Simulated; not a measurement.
Reaction (substitution at a C–O bond): `C[NH][SnH2][O]C` + `O[SiH2]N[SiH3]` → `CN([SiH3])[SiH2]O` + `C[NH][SnH2][OH]`

Program: an electronic-structure code. Geometries: PBE0-D4/def2-TZVP. ΔE: electronic, gas phase. CCSD(T)/CBS adds triple-zeta CCSD(T) − MP2 to the extrapolated MP2 energy (def2 sets, frozen cores). Functionals use def2-TZVPP. B3LYP here is the variant with VWN-RPA as its local correlation; programs differ in this. Elements past krypton have def2 core potentials. For Sn outer-core shells are correlated without core-valence functions, which leaves a few kJ/mol of doubt a bond. One conformer a species, not always the lowest.

| species | B3LYP energy (Eh) |
| --- | --- |
| `C[NH][SnH2][O]C` | -426.05326 |
| `O[SiH2]N[SiH3]` | -713.39552 |
| `CN([SiH3])[SiH2]O` | -752.70803 |
| `C[NH][SnH2][OH]` | -386.74479 |

Problem. Work out ΔE.

Solution. ΔE = (-752.70803) + (-386.74479) − (-426.05326) − (-713.39552) = -0.00404 Eh = -10.6 kJ/mol. CCSD(T)/CBS gives -15.9 kJ/mol.

Largest T1 diagnostic among the species: 0.013.

In def2-TZVPP, CCSD(T) changes the Hartree–Fock value by −13.4 kJ/mol (the triples alone add −1.8 kJ/mol) and MP2 changes it by −17.4 kJ/mol. The D4 term adds −3.2 kJ/mol with B3LYP and −1.6 kJ/mol with PBE0; it sums over pairs of atoms, weighted by their polarisabilities, and B3LYP, whose exchange is more repulsive, gets the larger term.

Wall-clock times of runs on species here: CCSD(T)/def2-TZVPP single point (4 runs), 11 s to 3 min each. They ran on 2 to 4 threads of various AMD EPYC and Arm Neoverse processors, plus one NVIDIA H100 GPU for 2 of the runs. Shared hosts and GPUs; development build.
